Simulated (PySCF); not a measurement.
A species of formula C9H11P has this rotational fingerprint, computed with PBE0/pcSseg-1 in PySCF (dipole) on a GFN2-xTB geometry, gas phase:

| Property | Result |
| --- | --- |
| Rotational constants | A = 2465, B = 718.8, C = 583.9 MHz |
| Dipole components | \|μa\| = 2.09 D, \|μb\| = 1.16 D, \|μc\| = 0.00 D |
| Inertial defect | -42.69 u·Å² |
| κ | -0.86 |

Question: Which candidate fits, each taken in the one conformer that was computed?
A. `[CH3:1][c:2]1[cH:3][p:4][cH:5][cH:6][c:7]1[CH:8]1[CH2:9][CH2:10]1` with C6–C7–C8–C9 -32°
B. `[CH3:1][c:2]1[cH:3][c:4]([CH:5]2[CH2:6][CH2:7]2)[cH:8][cH:9][p:10]1` with C3–C4–C5–C6 -144°
C. `[CH2:1]=[CH:2][c:3]1[cH:4][pH:5][c:6]([CH3:7])[c:8]1[CH:9]=[CH2:10]` with C1–C2–C3–C4 -32°, C6–C8–C9–C10 142°
D. `[CH3:1][P:2]1[CH2:3][c:4]2[cH:5][cH:6][cH:7][cH:8][c:9]2[CH2:10]1` with C1–P2–C3–C4 73°, P2–C3–C4–C5 -162°, C8–C9–C10–P2 162°, C1–P2–C10–C9 -73°
E. `[CH2:1]=[CH:2][c:3]1[c:4]([CH3:5])[cH:6][cH:7][p:8][c:9]1[CH3:10]` with C1–C2–C3–C4 89°

Answer: B. It is Cc1cc(C2CC2)ccp1, an asymmetric top, point group Cs. The candidates at the same level (rigid rotor, commonest isotopes):

```
             SMILES  A (MHz)  B (MHz)  C (MHz)  μa (D)  μb (D)  μc (D)  Δ (u·Å²)  point group           rotor
     CP1Cc2ccccc2C1     2476    869.2    760.1    0.79    0.00    0.58   -120.64           Cs  asymmetric top
C=Cc1c[pH]c(C)c1C=C     1523     1056    640.8    0.09    0.80    0.58    -21.62           C1  asymmetric top
     Cc1cpccc1C1CC1     2195    839.4    637.5    2.52    0.42    0.25    -39.66           C1  asymmetric top
    C=Cc1c(C)ccpc1C     1576     1143    695.0    2.14    0.68    0.13    -35.53           C1  asymmetric top
   Cc1cc(C2CC2)ccp1     2465    718.8    583.9    2.09    1.16    0.00    -42.69           Cs  asymmetric top
```

`CP1Cc2ccccc2C1` has C 30 % too high; `C=Cc1c[pH]c(C)c1C=C` has B 47 % too high; `Cc1cpccc1C1CC1` has B 17 % too high; `C=Cc1c(C)ccpc1C` has B 59 % too high. In the right answer the mirror of this Cs structure is the ab plane, so μc vanishes by symmetry. No structure here is proved a minimum.

Timing: 5 timed runs behind this (PBE0/pcSseg-1 NMR shielding; inputs of 21 atoms) needed 80 s to 2.9 min of wall time each (median 2.1 min), on one thread of Arm Neoverse N1 (where recorded). Some hosts were shared with other jobs.
